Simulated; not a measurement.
Rb2+, 35 electrons, occupied as [Ar] 3d10 4s2 4p5. All-electron calculation, Dirac Kohn-Sham, PBE, spin-unpolarised, spherical densities, finite nucleus; open shells fill j = l - 1/2 first; Fermi nuclear charge, rms radius 4.2036 fm. Program: a radial shooting solver on a logarithmic mesh with Libxc functionals.

Normalised radial functions P(r) = r R(r) (large component), r in bohr:

| r | 3p3/2 | 4d3/2 |
|---|---|---|
| 0.001362 | 0.0011 | 0.0000 |
| 0.001573 | 0.0015 | 0.0000 |
| 0.001817 | 0.0019 | 0.0000 |
| 0.002098 | 0.0026 | 0.0000 |
| 0.002423 | 0.0034 | 0.0000 |
| 0.002798 | 0.0045 | 0.0000 |
| 0.003232 | 0.0059 | 0.0000 |
| 0.003732 | 0.0078 | 0.0000 |
| 0.004276 | 0.0101 | 0.0000 |
| 0.004938 | 0.0133 | 0.0000 |
| 0.005703 | 0.0175 | 0.0000 |
| 0.006587 | 0.0229 | 0.0001 |
| 0.007607 | 0.0299 | 0.0001 |
| 0.008785 | 0.0389 | 0.0001 |
| 0.01015 | 0.0504 | 0.0002 |
| 0.01172 | 0.0652 | 0.0003 |
| 0.01353 | 0.0838 | 0.0005 |
| 0.01563 | 0.1072 | 0.0007 |
| 0.01805 | 0.1364 | 0.0011 |
| 0.02084 | 0.1723 | 0.0016 |
| 0.02407 | 0.2158 | 0.0023 |
| 0.0278 | 0.2678 | 0.0034 |
| 0.03211 | 0.3288 | 0.0049 |
| 0.03708 | 0.3984 | 0.0071 |
| 0.04248 | 0.4713 | 0.0100 |
| 0.04906 | 0.5534 | 0.0142 |
| 0.05666 | 0.6365 | 0.0200 |
| 0.06543 | 0.7142 | 0.0278 |
| 0.07557 | 0.7774 | 0.0381 |
| 0.08727 | 0.8147 | 0.0516 |
| 0.1008 | 0.8129 | 0.0686 |
| 0.1164 | 0.7581 | 0.0896 |
| 0.1344 | 0.6384 | 0.1144 |
| 0.1552 | 0.4467 | 0.1427 |
| 0.1793 | 0.1840 | 0.1732 |
| 0.2071 | -0.1377 | 0.2037 |
| 0.2391 | -0.4936 | 0.2314 |
| 0.2762 | -0.8481 | 0.2523 |
| 0.3189 | -1.1592 | 0.2623 |
| 0.3683 | -1.3857 | 0.2568 |
| 0.422 | -1.4944 | 0.2342 |
| 0.4874 | -1.4869 | 0.1896 |
| 0.5629 | -1.3632 | 0.1234 |
| 0.65 | -1.1532 | 0.0373 |
| 0.7507 | -0.8982 | -0.0651 |
| 0.867 | -0.6413 | -0.1783 |
| 1.001 | -0.4172 | -0.2955 |
| 1.156 | -0.2454 | -0.4089 |
| 1.335 | -0.1290 | -0.5093 |
| 1.542 | -0.0598 | -0.5874 |
| 1.781 | -0.0240 | -0.6358 |
| 2.057 | -0.0082 | -0.6499 |
| 2.376 | -0.0023 | -0.6295 |
| 2.744 | -0.0005 | -0.5785 |
| 3.169 | -0.0001 | -0.5025 |
| 3.659 | 0.0000 | -0.4083 |
| 4.192 | 0.0000 | -0.3119 |
| 4.842 | 0.0000 | -0.2146 |
| 5.592 | 0.0000 | -0.1334 |
| 6.458 | 0.0000 | -0.0742 |
| 7.458 | 0.0000 | -0.0363 |
| 8.613 | 0.0000 | -0.0154 |
| 9.947 | 0.0000 | -0.0055 |
| 11.49 | 0.0000 | -0.0016 |

3p3/2: eigenvalue -241.75 eV, 1 radial node at r = 0.195 bohr, <r> = 0.522 bohr, 90 % of the charge inside 0.794 bohr. 4d3/2 (empty): eigenvalue -12.766 eV, 1 radial node at r = 0.687 bohr, <r> = 2.57 bohr, 90 % of the charge inside 4.01 bohr.

The run behind this needed 0.1 s of wall time on one thread of Arm Neoverse V2. The host was shared, so the time is rough.
